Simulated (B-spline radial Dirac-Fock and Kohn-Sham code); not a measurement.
**Auger decay of the N4 hole in Ra⁶⁺**

System: the Ra⁶⁺ ion, 1s2 2s2 2p6 3s2 3p6 3d10 4s2 4p6 4d10 4f14 5s2 5p6 5d10 6s2 6p2.

Input of the calculation (task.json; shells as n, l, electrons):

```json
{"items": [{
  "Z": 88,
  "q": 6,
  "cfg": [[1, 0, 2], [2, 0, 2], [2, 1, 6], [3, 0, 2], [3, 1, 6], [3, 2, 10], [4, 0, 2], [4, 1, 6], [4, 2, 10], [4, 3, 14], [5, 0, 2], [5, 1, 6], [5, 2, 10], [6, 0, 2], [6, 1, 2]],
  "A": 226,
  "rrms": 5.7211,
  "do": ["binding", "quiet", "decay"],
  "holes": ["K", "L1", "L2", "L3", "M1", "M2", "M3", "M4", "M5", "N1", "N2", "N3", "N4", "N5", "N6", "N7"]
}]}
```

Launch: `python xray_run.py task.json out`

Level of theory: one-electron (LDA, Dirac) transition rates at Dirac-Fock energies; a radial atomic solver. Kinetic energies are configuration averages from the vacuum level; the two-hole energies are estimated from single-hole states.

```tsv
transition	kinetic energy (eV)	width (meV)	share (%)
N4-N6O2	52.60	620	12.7
N4-N7O2	60.36	102	2.1
N4-N6O3	93.24	803	16.5
N4-N6O4	183.9	769	15.8
N4-N6O5	189.8	811	16.6
N4-N7O4	191.6	836	17.2
N4-O1O4	216.6	75.7	1.6
N4-N6P1	237.7	150	3.1
N4-O3O4	314.9	103	2.1
N4-O4O5	409.6	124	2.5
```

Coster-Kronig rates are the weakest part of this model and often come out 1.5 to 2.5 times too large. The listed channels hold 90 % of the non-radiative rate. Summed by principal shells, of 4.87 eV in all: NNO 83.8 %, NOO 10.3 %, NNP 5.3 %, NOP 0.6 %.
